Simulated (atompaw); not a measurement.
**PBE PAW (atompaw) dataset for americium (Am), scalar-relativistic all-electron reference.**

- Element: americium (Am)
- Generator: atompaw 4.2.0.5
- Type: PAW
- Functional: PBE
- Relativity: scalar-relativistic
- Frozen core: [Xe] 4f14 5d10
- Valence charge: 17
- Reference configuration: 5f7 6s2 6p6 6d0 7s1.5 7p0.5
- Partial waves: 6s (bound): rc 2.10 bohr; 7s (bound): rc 3.00 bohr; 6p (bound): rc 2.00 bohr; 7p (bound): rc 3.00 bohr; 6d (bound, empty): rc 3.00 bohr; 6d channel at 1.05 Ry: rc 3.00 bohr; 5f (bound): rc 3.00 bohr; 5f channel at 1.95 Ry: rc 3.00 bohr
- Local potential: troulliermartins scheme with l = 4 at -0.5 Ry, radius 2.95 bohr
- Core correction: smooth core density matched at 1.75 bohr
- Augmentation charge: besselshape compensation charge, radius 2.60 bohr; PAW radius 3.00 bohr; waves and projectors: custom polynom2 7 10 vanderbiltortho

* Cutoffs needed: 25 Ry and 45 Ry (the cutoffs (Ry, on a coarse ladder) from which the occupation-weighted sum of valence levels, in a spherical-Bessel basis at the reference potential, stays within 10 and 1 mRy of its value at 400 Ry)
* Ghost test: no extra level below or beside the all-electron valence levels (s, p, d, f tested) (spherical-Bessel basis up to 400 Ry, 20 bohr box)
* Lowest eigenvalue of the overlap operator: 0.34 (s channel)
* Overlap eigenvalues printed by atompaw (projector basis): 0.131, 0.225, 0.371, 1.57, 58.3, 337, 1.39e+03, 2.38e+06
* Share of each valence orbital outside the PAW sphere: 6s 0 %, 7s 76 %, 6p 3 %, 7p 96 %, 6d 55 %, 5f 3 %

Time and hardware: the atompaw run behind this needed 15 s (wall time) on one thread (processor not recorded).
